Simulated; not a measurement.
Reactions of CH$_{6}$BClGe, SMILES `C[BH][GeH2][Cl]`.

Program: an electronic-structure code. Geometries: PBE0-D4/def2-TZVP. ΔE: electronic, gas phase. CCSD(T)/CBS is the MP2 limit (def2-TZVPP, def2-QZVPP) plus CCSD(T) − MP2 in def2-TZVPP, frozen cores. This one scheme is used for every species. Functionals use def2-TZVPP. For Ga, Ge outer-core shells are correlated without core-valence functions, which leaves a few kJ/mol of doubt a bond. Scalar relativity is left out up to krypton. Each species was taken in one conformer, which may not be the lowest. Close contacts that the SMILES don't draw, and that count in the energies: H···Al 1.95 Å in `CB[NH][AlH2]`.

```json
{"reaction": "`C[BH][GeH2][Cl]` + `[CH3][GaH2]` → `C[BH][GaH][CH3]` + `[Cl][GeH3]`", "CCSD(T)/CBS(def2) (kJ/mol)": "18"}
{"reaction": "`C[BH][GeH2][Cl]` + NH₃ → `[NH2][GeH2][Cl]` + `BC`", "CCSD(T)/CBS(def2) (kJ/mol)": "-11"}
{"reaction": "`C[BH][GeH2][Cl]` + `N[SiH](F)Cl` → `F[SiH](Cl)[NH][GeH2][Cl]` + `BC`", "CCSD(T)/CBS(def2) (kJ/mol)": "?"}
{"reaction": "`C[BH][GeH2][Cl]` + `C=N` → `C=NBC` + `[Cl][GeH3]`", "CCSD(T)/CBS(def2) (kJ/mol)": "?"}
{"reaction": "`C[BH][GeH2][Cl]` + H₂ → `[Cl][GeH3]` + `BC`", "CCSD(T)/CBS(def2) (kJ/mol)": "-13"}
{"reaction": "`C[BH][GeH2][Cl]` + `N[Si](F)(F)Cl` → `F[Si](F)(Cl)[NH][GeH2][Cl]` + `BC`", "CCSD(T)/CBS(def2) (kJ/mol)": "-20"}
{"reaction": "`C[BH][GeH2][Cl]` + `[NH2][AlH2]` → `CB[NH][AlH2]` + `[Cl][GeH3]`", "CCSD(T)/CBS(def2) (kJ/mol)": "-116"}
{"reaction": "`C[BH][GeH2][Cl]` + H₂S → `CBS` + `[Cl][GeH3]`", "CCSD(T)/CBS(def2) (kJ/mol)": "-95"}
{"reaction": "`C[BH][GeH2][Cl]` + `O[SiH2][SiH3]` → `CBO[SiH2][SiH3]` + `[Cl][GeH3]`", "CCSD(T)/CBS(def2) (kJ/mol)": "?"}
{"reaction": "`C[BH][GeH2][Cl]` + `C[Si]S` → `C[Si]SC` + `[BH2][GeH2][Cl]`", "CCSD(T)/CBS(def2) (kJ/mol)": "67"}
```

Problem. Fill in the missing values. (Estimate.)

Solution. The program gave: `C[BH][GeH2][Cl]` + `N[SiH](F)Cl` → `F[SiH](Cl)[NH][GeH2][Cl]` + `BC`: -19.4 kJ/mol; `C[BH][GeH2][Cl]` + `C=N` → `C=NBC` + `[Cl][GeH3]`: -106.7 kJ/mol; `C[BH][GeH2][Cl]` + `O[SiH2][SiH3]` → `CBO[SiH2][SiH3]` + `[Cl][GeH3]`: -138.6 kJ/mol.

Largest T1 diagnostic: 0.014, for `C=NBC`.

Wall-clock times of runs on species here (2 to 14 atoms): PBE0-D4/def2-TZVPP single point (23 runs), 0.05 to 8.5 s each on 2 to 4 threads, plus one NVIDIA H100 GPU for 2 of the runs; CCSD(T)/def2-QZVPP single point (8 runs), 0.15 to 77 s each on 2 threads, plus one NVIDIA H100 GPU for 3 of the runs; CCSD(T)/def2-TZVPP single point (23 runs), 0.1 s to 18 min each on 2 to 4 threads, plus one NVIDIA H100 GPU for 5 of the runs; PBE0-D4/def2-TZVP vibrational analysis (17 runs), 0.15 s to 4.1 min each on 2 to 4 threads. They ran on various AMD EPYC, Arm Neoverse and Intel Xeon processors (where recorded). Some hosts and some GPUs were shared, and the program was a development build.
